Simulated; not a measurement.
Results of a calculation; reference values are marked as such.
Rf5+, configuration [Xe] 4f14 5d10 5f13 6s1 6p6 7p1 (not the ground configuration).

Code: a radial shooting solver on a logarithmic mesh with Libxc functionals. Model: Dirac Kohn-Sham, LDA (Slater exchange, Perdew-Zunger correlation), spin-unpolarised, spherical densities, point nucleus; open shells are shared between the two j in proportion to 2j + 1.

Energy parts (hartree):
| part | energy |
|---|---|
| total | -38751.1734 |
| kinetic | 51979.7330 |
| electron-nucleus | -104048.3393 |
| Hartree | 13902.6494 |
| exchange-correlation | -585.2165 |

Orbitals (lengths in bohr, moments of r in powers of bohr):
| orbital | occ. | eigenvalue (hartree) | <r^4> |
|---|---|---|---|
| 1s1/2 | 2 | -5796.871 | 9.774e-08 |
| 2s1/2 | 2 | -1139.334 | 0.00001237 |
| 2p1/2 | 2 | -1102.075 | 6.787e-06 |
| 2p3/2 | 4 | -837.3740 | 0.00001647 |
| 3s1/2 | 2 | -300.2045 | 0.0004418 |
| 3p1/2 | 2 | -283.4531 | 0.0003663 |
| 3p3/2 | 4 | -220.5235 | 0.0006955 |
| 3d3/2 | 4 | -195.6786 | 0.0004258 |
| 3d5/2 | 6 | -184.0185 | 0.0005054 |
| 4s1/2 | 2 | -83.60755 | 0.008491 |
| 4p1/2 | 2 | -75.84211 | 0.008395 |
| 4p3/2 | 4 | -58.44876 | 0.01473 |
| 4d3/2 | 4 | -46.66013 | 0.01441 |
| 4d5/2 | 6 | -43.66040 | 0.01663 |
| 4f5/2 | 6 | -28.11507 | 0.01471 |
| 4f7/2 | 8 | -27.26239 | 0.01573 |
| 5s1/2 | 2 | -21.74885 | 0.1320 |
| 5p1/2 | 2 | -18.47636 | 0.1501 |
| 5p3/2 | 4 | -13.77677 | 0.2668 |
| 5d3/2 | 4 | -9.10452 | 0.3873 |
| 5d5/2 | 6 | -8.41741 | 0.4544 |
| 5f5/2 | 5.57143 | -3.13587 | 1.507 |
| 5f7/2 | 7.42857 | -3.01740 | 1.668 |
| 6s1/2 | 1 | -5.21436 | 2.677 |
| 6p1/2 | 2 | -4.15558 | 3.802 |
| 6p3/2 | 4 | -3.28330 | 7.238 |
| 6d3/2 | 0 | -2.05295 | 18.73 |
| 6d5/2 | 0 | -1.96762 | 21.81 |
| 7s1/2 | 0 | -1.87073 | 52.43 |
| 7p1/2 | 0.333333 | -1.56604 | 80.20 |
| 7p3/2 | 0.666667 | -1.36918 | 129.1 |

The highest occupied level is 7p3/2 at -37.257 eV. The configuration is held as typed, so some empty levels lie below it. Summed over all electrons, <r^2> = 46.78 bohr^2, which gives a Langevin (diamagnetic) susceptibility term of -37.1 x 10^-6 cm^3/mol. The density falls to 0.001 e/bohr^3 at r = 3.93 bohr.

The run behind this took 0.23 s (wall time) on one thread (processor not recorded).
